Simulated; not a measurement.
Reactions of CH8BNOSi, SMILES `CNB[SiH2]O`.

Computed with an electronic-structure code on PBE0-D4/def2-TZVP structures; ΔE is electronic, products minus reactants. CBS: MP2 limit from def2 TZ/QZ plus the TZ coupled-cluster correction, frozen cores. This one scheme is used for every species, atoms too. For atomizations the MP2-based limit and the directly extrapolated one differ by several kJ/mol either way, and by 10 to 25 for some Ge, Se and Sn compounds, so smaller differences from it don't rank the levels. DFT in def2-TZVPP. B3LYP here is the variant with VWN-RPA as its local correlation; programs differ in this. Open shells (•) are unrestricted, without spin–orbit coupling. Spin–orbit coupling would lower the free atoms: a little for B, C, O, Si. Bonds to Ge, Zn are less sure, by a few kJ/mol each and by 10 to 20 or more in all where they break to atoms, as the def2 sets lack core-valence functions. Scalar relativity is left out up to krypton. Each species was taken in one conformer, which may not be the lowest.

```csv
reaction,B3LYP-D4 (eV),CCSD(T)/CBS(def2) (eV)
`CNB[SiH2]O` + NH₃ → `CNBN` + silanol,-1.11,-1.06
`CNB[SiH2]O` + H₂ → `CNB[SiH3]` + H₂O,0.59,0.56
`CNB[SiH2]O` → B• + C• + 8 H• + N• + O• + Si•,49.28,49.10
`CNB[SiH2]O` → `BN[SiH2]CO`,0.68,0.70
`CNB[SiH2]O` + SiH₄ → `CNB[SiH3]` + silanol,-0.06,-0.07
`CNB[SiH2]O` + `C[NH][ZnH]` → `O[SiH2][NH][ZnH]` + `CBNC`,-2.05,-2.16
`CNB[SiH2]O` + `C[SiH2][CH2][GeH3]` → `CNB[SiH2]C` + `O[SiH2][CH2][GeH3]`,-0.09,-0.11
`CNB[SiH2]O` → `CNBO` + `[SiH2]`,1.88,1.96
`CNB[SiH2]O` → `BNC` + `O[SiH]`,1.59,1.66
`CNB[SiH2]O` + `OCF` → `CNBOCF` + silanol,-1.32,-1.30
```

Largest T1 diagnostic: 0.016, for `O[SiH]`.

Wall times of runs on species here (2 to 15 atoms): PBE0-D4/def2-TZVPP single point (21 runs), 0.05 to 4.9 s each on 2 to 4 threads, plus one NVIDIA H100 GPU for one of the runs; PBE0-D4/def2-TZVP vibrational analysis (16 runs), 0.15 s to 4.8 min each on 2 to 4 threads. They ran on various AMD EPYC, Arm Neoverse and Intel Xeon processors (where recorded). Some hosts and some GPUs were shared with other jobs. The program was a development build.
